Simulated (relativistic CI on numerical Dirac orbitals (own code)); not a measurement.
# Line list: Electric-dipole lines, Rn²¹⁺

Calculated at this level of theory: Dirac-Coulomb-Breit CI, separate exchange-only KLI orbitals for each configuration, QED by a radiative potential, unscaled Slater integrals (own radial code, finite nucleus).

CI space (outside the closed core [Kr] 4d10): 4f14 5s2 5p3, 4f14 5s 5p4, 4f14 5s2 5p2 5d, 4f14 5s 5p3 5d, 4f14 5s2 5p2 5f, 4f13 5s2 5p4, 4f14 5s 5p3 5f, 4f14 5s2 5p2 5g, 4f14 5p4 5d, 4f14 5s2 5p2 6s, 4f14 5p5, 4f13 5p6, 4f14 5s2 5p 5d2, 4f14 5s2 5d3, 4f14 5s 5p 5d3, 4f14 5s2 5d2 5f, 4f14 5s 5p 5d2 5f, 4f14 5s2 5p 5f2, 4f14 5s2 5d 5f2, 4f14 5s 5p 5d 5f2, 4f14 5s2 5f3, 4f14 5s 5p 5f3. Double excitations out of closed p, d and f shells are left out; levels of such configurations are missing from the list, as are those of other unlisted configurations, and high levels can miss mixing partners. These lack a partner that the ground configuration has and come out too high: 4f14 5s2 5p2 5g, 4f14 5s2 5p2 6s.

| λ vac (nm) | Lower | Upper | A (s⁻¹) | gf | Branching (%) |
| --- | --- | --- | --- | --- | --- |
| 9.1755 | 4f14 5s2 5p2 5d 2G_9/2 [18] | 4f14 5s2 5p 5d2 2H°_11/2 [186] | 3.85e+11 | 5.83e+00 | 96.2 |
| 9.1886 | 4f14 5s2 5p2 5d 2D_3/2 [6] | 4f14 5s2 5p 5d2 2D°_3/2 [99] | 7.69e+11 | 3.89e+00 | 94.3 |
| 9.2273 | 4f14 5s2 5p3 4S°_3/2 [2] | 4f14 5s2 5p2 5d 2D_5/2 [45] | 2.95e+11 | 2.26e+00 | 41.2 |
| 9.2372 | 4f14 5s2 5p3 4S°_3/2 [2] | 4f14 5s2 5p2 5d 2D_3/2 [44] | 5.62e+11 | 2.87e+00 | 69.3 |
| 9.2419 | 4f14 5s2 5p3 2P°_3/2 [1] | 4f14 5s2 5p2 5d 2D_3/2 [20] | 9.36e+11 | 4.80e+00 | 99.8 |
| 9.2838 | 4f14 5s2 5p3 2P°_3/2 [1] | 4f14 5s2 5p2 5d 2D_5/2 [19] | 7.29e+11 | 5.65e+00 | 97.1 |
| 9.3121 | 4f14 5s2 5p3 2D°_5/2 [3] | 4f14 5s2 5p2 5d 2F_7/2 [48] | 6.14e+11 | 6.38e+00 | 100.0 |
| 9.3665 | 4f14 5s2 5p3 2P°_1/2 [4] | 4f14 5s2 5p2 5d 2D_3/2 [53] | 6.34e+11 | 3.33e+00 | 96.3 |
| 9.3770 | 4f14 5s 5p4 4P_5/2 [7] | 4f14 5s 5p3 5d 4D°_7/2 [107] | 5.00e+11 | 5.27e+00 | 86.5 |
| 9.4398 | 4f14 5s2 5p3 2D°_5/2 [3] | 4f14 5s2 5p2 5d 2D_5/2 [45] | 4.19e+11 | 3.35e+00 | 58.4 |
| 9.4531 | 4f14 5s 5p4 4P_5/2 [7] | 4f14 5s 5p3 5d 4P°_5/2 [102] | 7.22e+11 | 5.80e+00 | 96.3 |
| 9.5005 | 4f14 5s2 5p2 5d 2G_9/2 [18] | 4f14 5s2 5p 5d2 4G°_11/2 [181] | 4.16e+11 | 6.76e+00 | 96.0 |
| 9.5911 | 4f14 5s 5p4 4P_5/2 [8] | 4f14 5s 5p3 5d 4D°_7/2 [117] | 4.84e+11 | 5.34e+00 | 80.3 |
| 9.6477 | 4f14 5s2 5p2 5d 2F_7/2 [24] | 4f14 5s2 5p 5d2 2G°_9/2 [191] | 5.57e+11 | 7.78e+00 | 83.2 |
| 9.6868 | 4f14 5s2 5p2 5d 2D_3/2 [20] | 4f14 5s2 5p 5d2 4F°_5/2 [177] | 7.80e+11 | 6.58e+00 | 49.8 |
| 9.8055 | 4f14 5s2 5p2 5d 2D_3/2 [6] | 4f14 5s2 5p 5d2 2F°_5/2 [92] | 4.70e+11 | 4.06e+00 | 92.3 |
| 10.581 | 4f14 5s2 5p2 5d 4F_5/2 [12] | 4f14 5s2 5p2 5f 4G°_7/2 [150] | 7.11e+11 | 9.55e+00 | 84.0 |
| 10.656 | 4f14 5s2 5p2 5d 2G_7/2 [14] | 4f14 5s2 5p2 5f 2G°_9/2 [153] | 4.16e+11 | 7.08e+00 | 56.7 |
| 11.346 | 4f14 5s2 5p3 2P°_3/2 [5] | 4f14 5s 5p4 2S_1/2 [68] | 7.33e+11 | 2.83e+00 | 97.8 |
| 11.375 | 4f14 5s2 5p2 5d 4D_7/2 [16] | 4f14 5s2 5p2 5f 4G°_9/2 [147] | 3.17e+11 | 6.15e+00 | 54.3 |
| 11.616 | 4f14 5s2 5p2 5d 2G_9/2 [18] | 4f14 5s2 5p2 5f 2H°_11/2 [149] | 2.80e+11 | 6.80e+00 | 99.6 |
| 11.750 | 4f14 5s2 5p2 5d 2F_7/2 [24] | 4f14 5s2 5p2 5f 2G°_9/2 [162] | 5.22e+11 | 1.08e+01 | 80.5 |
| 11.770 | 4f14 5s2 5p3 2P°_3/2 [5] | 4f14 5s2 5p2 5d 2D_5/2 [62] | 6.44e+11 | 8.03e+00 | 96.4 |
| 11.960 | 4f14 5s 5p4 4P_5/2 [8] | 4f14 5s2 5p2 5f 2F°_7/2 [84] | 3.64e+11 | 6.25e+00 | 93.5 |
| 11.981 | 4f14 5s2 5p3 2D°_5/2 [3] | 4f14 5s2 5p2 5d 2D_5/2 [27] | 3.26e+11 | 4.21e+00 | 69.5 |
| 12.024 | 4f14 5s2 5p3 4S°_3/2 [2] | 4f14 5s2 5p2 5d 2F_5/2 [25] | 2.98e+11 | 3.87e+00 | 66.3 |
| 12.058 | 4f14 5s2 5p3 2P°_3/2 [5] | 4f14 5s2 5p2 5d 2D_3/2 [58] | 4.38e+11 | 3.82e+00 | 91.1 |
| 12.407 | 4f14 5s2 5p3 2D°_5/2 [3] | 4f14 5s2 5p2 5d 2F_7/2 [24] | 2.71e+11 | 4.99e+00 | 100.0 |
| 12.484 | 4f14 5s 5p4 4P_5/2 [7] | 4f14 5s 5p3 5d 4D°_7/2 [63] | 1.79e+11 | 3.35e+00 | 82.6 |
| 12.633 | 4f14 5s2 5p3 2P°_3/2 [1] | 4f14 5s 5p4 4P_5/2 [8] | 1.76e+11 | 2.53e+00 | 97.5 |

Terms are leading LS components. Brackets give the number of a level in order of energy, since labels repeat. The list gives strong lines, with weight on those to low levels, without lines whose two gauges differ by over a factor of 2.5, among the lowest 200 of 3526 levels, so that lines to higher ones, which can be the strongest, are missing. Levels whose partners in the same complex of configurations lie outside the list can be far off, and so can their lines. Rates are taken at the computed energies, electric ones in the length gauge.

At this charge energies of transitions that change n are usually good to better than 1 %, and those within a shell (Δn = 0) to a few per cent.

LS names give the leading component of a level, which can be under half, so a name can repeat, a term be missing and a line seem to break the LS rules.

Time and hardware: the run behind this took 5.9 s of wall time on one thread of Arm Neoverse N1. The host was shared, so the time is rough.
